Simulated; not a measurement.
Neutral tennessine, 117 electrons, occupied as [Rn] 5f14 6d10 7s2 7p5 (a chosen configuration; the ground configuration is not known). Calculated with a radial shooting solver on a logarithmic mesh with Libxc functionals: non-relativistic Kohn-Sham, PW91, spin-polarised, spherical densities, point nucleus; open shells are filled with parallel spins first (spin-orbit coupling, left out, can overturn this in heavy ions); relativity is left out, which matters for an element this heavy.

Normalised radial functions P(r) = r R(r), r in bohr:

r,6p down
0.0006946,0.0010
0.0009489,0.0018
0.001307,0.0033
0.0018,0.0061
0.002478,0.0111
0.003386,0.0196
0.004662,0.0345
0.006421,0.0587
0.008842,0.0959
0.01208,0.1458
0.01664,0.2047
0.02291,0.2487
0.03155,0.2324
0.0431,0.1076
0.05936,-0.1303
0.08174,-0.3328
0.1126,-0.2353
0.1538,0.1939
0.2118,0.4702
0.2916,0.0216
0.4016,-0.6266
0.5487,-0.3478
0.7556,0.6816
1.041,1.1723
1.433,0.7912
1.958,0.2839
2.696,0.0510
3.713,0.0041
5.113,0.0001
6.985,0.0000
9.619,0.0000

6p down: eigenvalue -91.622 eV, 4 radial nodes at r = 0.0504, 0.136, 0.294, 0.615 bohr, <r> = 1.11 bohr, 90 % of the charge inside 1.56 bohr.

Cost: the calculation behind this took 0.39 s on one thread (processor not recorded).
